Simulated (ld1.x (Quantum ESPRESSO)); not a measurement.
## Plane-wave convergence, TM potential for mendelevium

| Quantity | Value |
| --- | --- |
| Element | mendelevium |
| Generator | ld1.x (Quantum ESPRESSO) 7.5 |
| Type | norm-conserving Troullier–Martins (Kleinman–Bylander form) |
| Functional | PBE |
| Relativity | scalar-relativistic |
| Frozen core | [Xe] 4f14 5d10 |
| Valence charge | 23 |
| Reference configuration | 5f12 6s2 6p6 6d1 7s2 7p0 |
| Partial waves | 6p (bound): rc 2.60 bohr; 6d (bound): rc 2.20 bohr; 5f (bound): rc 1.15 bohr; 6s (bound): rc 1.65 bohr |
| Local potential | the s channel |
| Core correction | none |

Occupied shells without a wave of their own: 7s. They enter only through the test configuration that unscreens the potential.

The pseudo-atom Hamiltonian at the reference potential is diagonalised in spherical Bessel functions j_l(qr) that vanish at 20 bohr, with q² up to the cutoff. All-electron valence levels (Ry): 6p -2.1115, 7p -0.0811, 6d -0.1103, 5f -0.7649, 6s -4.8872, 7s -0.3657.

Question: How do the lowest levels (Ry) of each channel move with the cutoff, and are there ghosts?

Answer:

| cutoff (Ry) | p #1 | p #2 | p #3 | d #1 | f #1 | s #1 | s #2 | s #3 | Σ f·Δε (mRy) |
| --- | --- | --- | --- | --- | --- | --- | --- | --- | --- |
| 8 | -2.0113 | -0.0745 | 0.0484 | -0.0871 | 0.0944 | -4.4694 | -0.3699 | -0.0102 | 11842.0 |
| 25 | -2.1114 | -0.0847 | 0.0448 | -0.1100 | 0.0944 | -4.8532 | -0.3982 | -0.0133 | 10393.8 |
| 50 | -2.1115 | -0.0848 | 0.0447 | -0.1103 | 0.0944 | -4.8808 | -0.4038 | -0.0140 | 10325.8 |
| 100 | -2.1115 | -0.0849 | 0.0447 | -0.1103 | -0.4572 | -4.8870 | -0.4049 | -0.0141 | 3693.1 |
| 180 | -2.1115 | -0.0849 | 0.0447 | -0.1103 | -0.7634 | -4.8872 | -0.4049 | -0.0142 | 17.3 |
| 400 | -2.1115 | -0.0849 | 0.0447 | -0.1103 | -0.7649 | -4.8872 | -0.4049 | -0.0142 | 0.0 |

Result: no extra level below or beside the all-electron valence levels (p, d, f, s tested); 10 mRy is reached at 200 Ry and 1 mRy at 300 Ry.

The potential misses its own reference levels by up to 0.5 eV. Its largest configuration-test error is -1415 meV.

Run time: the calculation behind this needed 2.8 s on one thread (processor not recorded).
